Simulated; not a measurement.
Z-matrix (Å, degrees):
```
C
C 1 1.3939
C 2 1.3904 1 120.30
H 2 1.0915 3 119.87 1 179.63
H 3 1.0941 2 120.00 4 -0.12
C 1 1.3980 2 119.50 4 -179.44
C 6 1.3866 1 120.53 2 -0.20
H 7 1.0912 6 121.37 1 179.78
H 6 1.0919 7 119.77 8 0.23
C 3 1.3992 5 119.87 2 -179.76
O 10 1.3447 3 122.68 5 -0.16
H 11 0.9633 10 109.60 3 -0.22
C 1 1.4989 2 120.44 4 2.72
F 13 1.3375 1 111.86 2 -26.24
F 13 1.3378 14 107.60 1 123.07
F 13 1.3405 14 106.80 15 114.21
```
Charge 0, spin multiplicity 1.

Method: frozen-core CCSD(T)/cc-pVDZ // PBE0-D3(BJ)/def2-SVP. The restricted HF reference is unstable towards unrestricted orbitals.

| Property | Value |
|---|---|
| HF energy | -641.22580 Ha |
| MP2 correlation energy | -1.64140 Ha |

Problem. Estimate the CCSD correlation energy, the (T) correction, the total energy and the T1 diagnostic.

Solution. 
```
Quantity                         Value
-----------------------  -------------
CCSD correlation energy    -1.68216 Ha
(T) correction             -0.05650 Ha
CCSD(T) total energy     -642.96446 Ha
T1 diagnostic                    0.012
```
